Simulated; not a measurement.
The numbers below are computed, except where a source is named.
Dy5+, configuration [Xe] 4f6 6p1 (not the ground configuration).

Code: a radial shooting solver on a logarithmic mesh with Libxc functionals. Model: scalar-relativistic Kohn-Sham, PBEsol, spin-polarised, spherical densities, finite nucleus; open shells are filled with parallel spins first (spin-orbit coupling, left out, can overturn this in heavy ions); Fermi nuclear charge, rms radius 5.2218 fm.

Energy parts (hartree):
total: -12145.0661
kinetic: 13100.9429
electron-nucleus: -29520.7270
Hartree: 4530.2712
exchange-correlation: -255.5531

Orbitals (lengths in bohr, moments of r in powers of bohr; <r^-3> diverges for s and p1/2; r(max) is where P^2 peaks):
orbital  occ.  eigenvalue (hartree)   <1/r>   r(max)  <r^-3>
1s up       1             -1974.189   74.53  0.01338       -
1s down     1             -1974.188   74.53  0.01338       -
2s up       1             -331.6914   17.32  0.07607       -
2s down     1             -331.6875   17.32  0.07607       -
2p up       3             -294.7566   16.09  0.06170   12800
2p down     3             -294.7534   16.09  0.06170   12800
3s up       1             -76.72153   6.368   0.2156       -
3s down     1             -76.60845   6.375   0.2155       -
3p up       3             -65.38118   5.969   0.2119    2717
3p down     3             -65.26857   5.976   0.2117    2724
3d up       5             -50.76067   5.661   0.1731   363.5
3d down     5             -50.67384   5.668   0.1730   364.5
4s up       1             -18.03975   2.710   0.4928       -
4s down     1             -17.80532   2.708   0.4927       -
4p up       3             -14.27025   2.494   0.5140   626.0
4p down     3             -14.04007   2.490   0.5139   623.9
4d up       5              -9.13012   2.219   0.5302   71.59
4d down     5              -8.90504   2.214   0.5302   71.14
5s up       1              -4.54490   1.129    1.098       -
5s down     1              -4.44293   1.113    1.108       -
5p up       3              -3.49796  0.9928    1.214   113.1
4f up       6              -3.46082   1.785   0.5138   11.64
5p down     3              -3.41892  0.9778    1.227   108.5
4f down     0              -3.24730   1.765   0.5160   11.40
6p up       1              -1.44522  0.4571    2.731   26.85
6p down     0              -1.37693  0.4612    2.724   27.45

The highest occupied level is 6p up at -39.327 eV. The configuration is held as typed, so some empty levels lie below it. The electron density at the nucleus is 7.767e+05 e/bohr^3 (large components only). Spin moment in Bohr magnetons: 7. Summed over all electrons, <r^2> = 35.61 bohr^2, which gives a Langevin (diamagnetic) susceptibility term of -28.2 x 10^-6 cm^3/mol.

Cost: the run behind this took 0.33 s of wall time on one thread (processor not recorded).
